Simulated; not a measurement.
Reaction (substitution at a C–O bond): `O[B-]1(O)OC=CC=[O+]1` + NH₃ → `N/C=C/C=O` + `OB(O)O`

Program: an electronic-structure code. Geometries: PBE0-D4/def2-TZVP. ΔE: electronic, gas phase. CBS: MP2 limit from def2 TZ/QZ plus the TZ coupled-cluster correction, frozen cores. This one scheme is used for every species. Functionals use def2-TZVPP. B3LYP here is the variant with VWN-RPA as its local correlation; programs differ in this. Each species was taken in one conformer, which may not be the lowest.

`O[B-]1(O)OC=CC=[O+]1`:

```xyz
13

O    -1.258    0.734   -1.407
B    -1.071    0.128   -0.148
O    -2.177   -0.208    0.649
O    -0.294   -1.197   -0.313
C     0.965   -1.266   -0.195
C     1.761   -0.227    0.258
C     1.116    0.920    0.686
O    -0.134    1.105    0.601
H    -2.002    0.347   -1.872
H    -2.815    0.505    0.678
H     1.404   -2.231   -0.453
H     2.830   -0.340    0.355
H     1.675    1.730    1.159
```

NH₃:

```xyz
4

N     0.191   -0.207   -0.003
H    -0.023    0.091    0.940
H     0.514    0.609   -0.508
H    -0.683   -0.493   -0.429
```

`N/C=C/C=O`:

Cartesian coordinates in Å:
```
N 0.578 1.675 0.544
C 0.431 0.356 0.321
C -0.546 -0.245 -0.390
C -0.537 -1.679 -0.525
O -1.350 -2.340 -1.132
H -0.082 2.337 0.180
H 1.333 2.025 1.101
H 1.200 -0.265 0.775
H -1.343 0.314 -0.869
H 0.316 -2.178 -0.005
```

`OB(O)O`:

Z-matrix (Å, degrees):
```
B
O 1 1.366
O 1 1.366 2 120.0
O 1 1.366 2 120.0 3 180.0
H 2 0.960 1 112.2 3 -0.0
H 3 0.960 1 112.2 2 180.0
H 4 0.960 1 112.2 2 0.0
```

```tsv
level	ΔE (eV)
B2PLYP	-0.44
PBE	-0.44
PBE0	-0.43
B3LYP	-0.54
HF/def2-TZVPP	-0.63
MP2/def2-TZVPP	-0.34
SCS-MP2/def2-TZVPP	-0.41
CCSD/def2-TZVPP	-0.38
```

Question: What does CCSD(T)/CBS give? (Best estimate.)

Answer: The calculation gave: -0.35 eV. The listed levels differ from it by -0.09, -0.09, -0.08, -0.19, -0.28, 0.01, -0.06, -0.03 eV.

Largest T1 diagnostic among the species: 0.017.

In def2-TZVPP, CCSD(T) changes the Hartree–Fock value by +0.33 eV (the triples alone add +0.08 eV) and MP2 changes it by +0.29 eV. The D4 term adds +0.13 eV with B3LYP and +0.07 eV with PBE0; it sums over pairs of atoms, weighted by their polarisabilities, and B3LYP, whose exchange is more repulsive, gets the larger term.

CCSD(T)/CBS has its own doubt, a few kJ/mol and more with outer-core shells, so smaller differences from it don't rank the levels.

Wall-clock times of runs on species here (4 to 13 atoms): PBE0-D4/def2-TZVPP single point (4 runs), 0.46 to 6.5 s each on 2 threads, plus one NVIDIA H100 GPU for one of the runs; CCSD(T)/def2-TZVPP single point (4 runs), 1.6 s to 2.5 min each on 2 threads, plus one NVIDIA H100 GPU for 2 of the runs; PBE0-D4/def2-TZVP relaxation (4 runs), 2.4 to 27 s each on 2 threads, plus one NVIDIA H100 GPU for one of the runs; PBE0-D4/def2-TZVP vibrational analysis (2 runs), 7.5 s to 2.3 min each on 2 threads. They ran on AMD EPYC 7R13 or Arm Neoverse V2. The hosts and some GPUs were shared, and the program was a development build.
